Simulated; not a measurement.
Results of a calculation; reference values are marked as such.
Db I, configuration [Hg] 5f14 6p5 6d3 7s2 7d1 (not the ground configuration).

Level of theory: Dirac Kohn-Sham, PBEsol, spin-unpolarised, spherical densities, finite nucleus; open shells fill j = l - 1/2 first; Fermi nuclear charge, rms radius 5.96 fm (estimated from 0.836 A^(1/3) + 0.57 fm) (a radial shooting solver on a logarithmic mesh with Libxc functionals).

Energy parts (hartree):
part                        energy
total                  -39708.8882
kinetic                 53100.9241
electron-nucleus      -106649.1844
Hartree                 14447.0351
exchange-correlation     -607.6630

Orbitals (lengths in bohr, moments of r in powers of bohr):
| orbital | occ. | eigenvalue (hartree) | <r^4> |
|---|---|---|---|
| 1s1/2 | 2 | -5917.895 | 9.354e-08 |
| 2s1/2 | 2 | -1166.217 | 0.00001174 |
| 2p1/2 | 2 | -1132.496 | 6.348e-06 |
| 2p3/2 | 4 | -854.3914 | 0.00001576 |
| 3s1/2 | 2 | -306.5861 | 0.0004186 |
| 3p1/2 | 2 | -290.5036 | 0.0003435 |
| 3p3/2 | 4 | -224.2679 | 0.0006628 |
| 3d3/2 | 4 | -199.0120 | 0.0004049 |
| 3d5/2 | 6 | -186.8166 | 0.0004823 |
| 4s1/2 | 2 | -84.22659 | 0.008008 |
| 4p1/2 | 2 | -76.56226 | 0.007845 |
| 4p3/2 | 4 | -58.19027 | 0.01392 |
| 4d3/2 | 4 | -46.16078 | 0.01357 |
| 4d5/2 | 6 | -43.00461 | 0.01569 |
| 4f5/2 | 6 | -27.15621 | 0.01374 |
| 4f7/2 | 8 | -26.25480 | 0.01471 |
| 5s1/2 | 2 | -20.39168 | 0.1239 |
| 5p1/2 | 2 | -17.10884 | 0.1394 |
| 5p3/2 | 4 | -12.13244 | 0.2509 |
| 5d3/2 | 4 | -7.33841 | 0.3634 |
| 5d5/2 | 6 | -6.61342 | 0.4286 |
| 6s1/2 | 2 | -3.33539 | 2.706 |
| 6p1/2 | 2 | -2.28615 | 4.033 |
| 6p3/2 | 3 | -1.43670 | 8.949 |
| 5f5/2 | 6 | -1.19913 | 1.638 |
| 5f7/2 | 8 | -1.07576 | 1.874 |
| 7s1/2 | 2 | -0.40006 | 128.2 |
| 6d3/2 | 3 | -0.34428 | 51.50 |
| 6d5/2 | 0 | -0.29137 | 69.31 |
| 7d3/2 | 1 | -0.02624 | 25290 |
| 7d5/2 | 0 | -0.02520 | 27600 |

The highest occupied level is 7d3/2 at -0.714 eV. The configuration is held as typed, so some empty levels lie below it. Summed over all electrons, <r^2> = 202.2 bohr^2, which gives a Langevin (diamagnetic) susceptibility term of -160 x 10^-6 cm^3/mol. The density falls to 0.001 e/bohr^3 at r = 4.54 bohr. The electron density at the nucleus is 1.875e+07 e/bohr^3.

Time and hardware: the run behind this took 0.19 s of wall time on one thread (processor not recorded).
